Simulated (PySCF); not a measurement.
C₇H₁₅, charge +1, singlet, geometry from GFN2-xTB (a state made from the parent by changing its charge); MP2/def2-SV(P) run with PySCF.

The PySCF input:
```python
from pyscf import gto, scf, mp

mol = gto.M(
    atom='''
C     2.931565   -0.831854    1.012515
C     2.268849   -0.231979   -0.224895
C     1.259533    0.769748    0.005730
C     0.105914    0.973370   -0.808862
C    -0.862020    0.071679    0.059210
C    -2.281728    0.220664   -0.507620
C    -3.222098   -0.677306    0.283782
H     2.231505   -1.480141    1.533690
H     3.264799   -0.059365    1.700192
H     3.791912   -1.427700    0.724147
H     1.956207   -0.994912   -0.943763
H     3.043385    0.361717   -0.751536
H     1.356300    1.368496    0.907536
H    -0.287790    1.987255   -0.807676
H     0.165354    0.564567   -1.815062
H    -0.866288    0.384960    1.103522
H    -0.553495   -0.971400    0.000110
H    -2.606035    1.258155   -0.429920
H    -2.289334   -0.065446   -1.559404
H    -3.250163   -0.395039    1.332890
H    -4.225840   -0.575451   -0.122350
H    -2.930606   -1.721630    0.208463
''',
    basis='def2-sv(p)',
    charge=1,
    spin=0,
    verbose=3,
)

mf = scf.RHF(mol)
mf.kernel()

pt = mp.MP2(mf, frozen=7)
pt.kernel()
print('E(MP2) = %.10f' % pt.e_tot)
mf.analyze()
```

The log (banner, timings and long lists left out):

```
converged SCF energy = -273.288756656415
E(RMP2) = -274.162311798794  E_corr = -0.873555142379091
E(SCS-RMP2) = -274.157532479691  E_corr = -0.868775823275977
E(MP2) = -274.1623117988
**** MO energy ****
MO #1   energy= -11.5563999005305  occ= 2
MO #2   energy= -11.4371127795159  occ= 2
MO #3   energy= -11.435938934011   occ= 2
MO #4   energy= -11.4242418850407  occ= 2
MO #5   energy= -11.3870543920672  occ= 2
MO #6   energy= -11.3740995115053  occ= 2
MO #7   energy= -11.336348566018   occ= 2
MO #8   energy= -1.34096810856325  occ= 2
MO #9   energy= -1.2431646981367   occ= 2
MO #10  energy= -1.17808073596419  occ= 2
MO #11  energy= -1.08622078097965  occ= 2
MO #12  energy= -1.03346725088635  occ= 2
MO #13  energy= -0.996257481235774 occ= 2
MO #14  energy= -0.954007019379708 occ= 2
MO #15  energy= -0.867694268144927 occ= 2
MO #16  energy= -0.841527628808258 occ= 2
MO #17  energy= -0.801466037472484 occ= 2
MO #18  energy= -0.797703793525811 occ= 2
MO #19  energy= -0.752586472445564 occ= 2
MO #20  energy= -0.739481914369643 occ= 2
MO #21  energy= -0.712519933022987 occ= 2
MO #22  energy= -0.705943258790126 occ= 2
MO #23  energy= -0.693993495083466 occ= 2
MO #24  energy= -0.68918864328931  occ= 2
MO #25  energy= -0.680361148097768 occ= 2
MO #26  energy= -0.638508819317732 occ= 2
MO #27  energy= -0.627306993647171 occ= 2
MO #28  energy= -0.616422100992532 occ= 2
MO #29  energy= -0.149458541499699 occ= 0
MO #30  energy= 0.00352835557347975 occ= 0
MO #31  energy= 0.0188499511682609 occ= 0
MO #32  energy= 0.0320146494000126 occ= 0
MO #33  energy= 0.0472194218863442 occ= 0
MO #34  energy= 0.0765706627640044 occ= 0
MO #35  energy= 0.087232687205636  occ= 0
MO #36  energy= 0.0882884189627691 occ= 0
 ** Mulliken atomic charges  **
charge of    0C =     -0.22025
charge of    1C =     -0.15168
charge of    2C =      0.36360
charge of    3C =     -0.15281
charge of    4C =     -0.10476
charge of    5C =     -0.09625
charge of    6C =     -0.21792
charge of    7H =      0.09556
charge of    8H =      0.09283
charge of    9H =      0.11447
charge of   10H =      0.11860
charge of   11H =      0.15656
charge of   12H =      0.15030
charge of   13H =      0.12855
charge of   14H =      0.12174
charge of   15H =      0.08994
charge of   16H =      0.09020
charge of   17H =      0.08192
charge of   18H =      0.08144
charge of   19H =      0.08046
charge of   20H =      0.09741
charge of   21H =      0.08009

WARN: System has nonzero charge 1; the dipole moment is origin-dependent.
Location of origin: [0. 0. 0.]

Dipole moment(X, Y, Z, Debye):  3.91373,  1.88081, -0.35549
```
